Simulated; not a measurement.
Po, configuration [Hg] 6p4 (the NIST ground configuration).

Calculated with a radial shooting solver on a logarithmic mesh with Libxc functionals: Dirac Kohn-Sham, Slater X-alpha with alpha = 1.045, spin-unpolarised, spherical densities, point nucleus; open shells are shared between the two j in proportion to 2j + 1.

Energy parts (eV):
| part | energy |
|---|---|
| total | -610826.36 |
| kinetic | 718038.75 |
| electron-nucleus | -1547495.38 |
| Hartree | 235273.84 |
| exchange | -16643.57 |

Orbitals (lengths in bohr, moments of r in powers of bohr; r(90%) holds 90 % of the orbital's charge):
[
 {"orbital": "1s1/2", "occ.": "2", "eigenvalue (eV)": "-93563.74", "<r^4>": "3.110e-07", "<r^2>": "0.0003342", "r(90%)": "0.0285"},
 {"orbital": "2s1/2", "occ.": "2", "eigenvalue (eV)": "-16951.21", "<r^4>": "0.00004385", "<r^2>": "0.004984", "r(90%)": "0.101"},
 {"orbital": "2p1/2", "occ.": "2", "eigenvalue (eV)": "-16321.44", "<r^4>": "0.00002560", "<r^2>": "0.003487", "r(90%)": "0.0883"},
 {"orbital": "2p3/2", "occ.": "4", "eigenvalue (eV)": "-13835.21", "<r^4>": "0.00004258", "<r^2>": "0.004659", "r(90%)": "0.100"},
 {"orbital": "3s1/2", "occ.": "2", "eigenvalue (eV)": "-4139.042", "<r^4>": "0.001567", "<r^2>": "0.03217", "r(90%)": "0.246"},
 {"orbital": "3p1/2", "occ.": "2", "eigenvalue (eV)": "-3849.497", "<r^4>": "0.001346", "<r^2>": "0.02910", "r(90%)": "0.238"},
 {"orbital": "3p3/2", "occ.": "4", "eigenvalue (eV)": "-3288.413", "<r^4>": "0.001955", "<r^2>": "0.03533", "r(90%)": "0.261"},
 {"orbital": "3d3/2", "occ.": "4", "eigenvalue (eV)": "-2810.759", "<r^4>": "0.001264", "<r^2>": "0.02677", "r(90%)": "0.235"},
 {"orbital": "3d5/2", "occ.": "6", "eigenvalue (eV)": "-2691.558", "<r^4>": "0.001412", "<r^2>": "0.02846", "r(90%)": "0.241"},
 {"orbital": "4s1/2", "occ.": "2", "eigenvalue (eV)": "-976.0814", "<r^4>": "0.03340", "<r^2>": "0.1524", "r(90%)": "0.526"},
 {"orbital": "4p1/2", "occ.": "2", "eigenvalue (eV)": "-848.0535", "<r^4>": "0.03475", "<r^2>": "0.1535", "r(90%)": "0.533"},
 {"orbital": "4p3/2", "occ.": "4", "eigenvalue (eV)": "-707.8204", "<r^4>": "0.04933", "<r^2>": "0.1833", "r(90%)": "0.581"},
 {"orbital": "4d3/2", "occ.": "4", "eigenvalue (eV)": "-498.2433", "<r^4>": "0.05492", "<r^2>": "0.1874", "r(90%)": "0.599"},
 {"orbital": "4d5/2", "occ.": "6", "eigenvalue (eV)": "-471.8083", "<r^4>": "0.06085", "<r^2>": "0.1974", "r(90%)": "0.615"},
 {"orbital": "4f5/2", "occ.": "6", "eigenvalue (eV)": "-197.3913", "<r^4>": "0.08039", "<r^2>": "0.2065", "r(90%)": "0.656"},
 {"orbital": "4f7/2", "occ.": "8", "eigenvalue (eV)": "-191.0638", "<r^4>": "0.08483", "<r^2>": "0.2122", "r(90%)": "0.665"},
 {"orbital": "5s1/2", "occ.": "2", "eigenvalue (eV)": "-182.5129", "<r^4>": "0.7269", "<r^2>": "0.7142", "r(90%)": "1.13"},
 {"orbital": "5p1/2", "occ.": "2", "eigenvalue (eV)": "-136.6512", "<r^4>": "0.9404", "<r^2>": "0.8026", "r(90%)": "1.21"},
 {"orbital": "5p3/2", "occ.": "4", "eigenvalue (eV)": "-108.1575", "<r^4>": "1.387", "<r^2>": "0.9724", "r(90%)": "1.33"},
 {"orbital": "5d3/2", "occ.": "4", "eigenvalue (eV)": "-42.5563", "<r^4>": "3.278", "<r^2>": "1.423", "r(90%)": "1.65"},
 {"orbital": "5d5/2", "occ.": "6", "eigenvalue (eV)": "-38.7965", "<r^4>": "3.763", "<r^2>": "1.521", "r(90%)": "1.71"},
 {"orbital": "6s1/2", "occ.": "2", "eigenvalue (eV)": "-20.3780", "<r^4>": "28.95", "<r^2>": "4.381", "r(90%)": "2.86"},
 {"orbital": "6p1/2", "occ.": "1.33333", "eigenvalue (eV)": "-10.1480", "<r^4>": "64.77", "<r^2>": "6.361", "r(90%)": "3.50"},
 {"orbital": "6p3/2", "occ.": "2.66667", "eigenvalue (eV)": "-7.1744", "<r^4>": "111.5", "<r^2>": "8.296", "r(90%)": "4.00"}
]

The highest occupied level is 6p3/2 at -7.174 eV. The density falls to 0.001 e/bohr^3 at r = 4.48 bohr.

The run behind this took 0.23 s of wall time on one thread (processor not recorded).
